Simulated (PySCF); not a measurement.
Isomers of C7H5Cl. Method: TDDFT CAM-B3LYP/def2-SVPD, vertical, gas phase, core orbitals frozen in the response (PySCF 2.14.0, density-fitted response routines). Geometries: GFN2-xTB; one conformer of each isolated species. Triplets are in the Tamm–Dancoff approximation.

A. `C=CC#CC#CCCl`
B. `c12Cc1ccc(Cl)c2`
C. `C#C/C=C(\Cl)C#CC`

Lowest singlet levels (six at most, fewer where fewer were computed) with oscillator strengths:

1. 298 nm (f 0.000); 285 nm (f 0.001); 281 nm (f 0.083); 210 nm (f 1.464); 196 nm (f 0.001); 189 nm (f 0.001); T1 2.98 eV
2. 263 nm (f 0.582); 249 nm (f 0.000); 236 nm (f 0.000); 226 nm (f 0.000); 207 nm (f 0.001); 205 nm (f 0.018); T1 2.72 eV
3. 242 nm (f 0.056); 219 nm (f 0.062); 204 nm (f 0.004); 197 nm (f 0.000); 190 nm (f 0.000); 187 nm (f 0.000); T1 3.89 eV

Problem. Which spectrum belongs to which structure?

Solution. 1 = A, 2 = C, 3 = B.
- A: S1 at 4.17 eV, HOMO→LUMO+1 (76%), HOMO-1→LUMO (14%); Löwdin shares by element: HOMO carbon 68% or more (atoms not listed hold the other 32%); LUMO carbon 66% or more (atoms not listed hold the other 34%); HOMO -8.04 and LUMO -0.62 eV; point group Cs, 1 of its 6 listed states under f = 0.0005.
- B: S1 at 5.12 eV, HOMO→LUMO (77%), HOMO-1→LUMO+1 (17%); Löwdin shares by element: HOMO carbon 50% or more, chlorine 18% (atoms not listed hold the other 31%); LUMO carbon 62% or more (atoms not listed hold the other 38%); HOMO -8.05 and LUMO 0.32 eV; point group Cs, 3 of its 6 listed states under f = 0.0005.
- C: S1 at 4.72 eV, HOMO→LUMO (93%); Löwdin shares by element: HOMO carbon 62% or more (atoms not listed hold the other 38%); LUMO carbon 66% or more (atoms not listed hold the other 34%); HOMO -7.84 and LUMO -0.70 eV.

Cost: 3 timed runs behind this (TDDFT CAM-B3LYP/def2-SVPD; inputs of 13 atoms) took 37 to 66 s of wall time each, on one thread (processor not recorded).
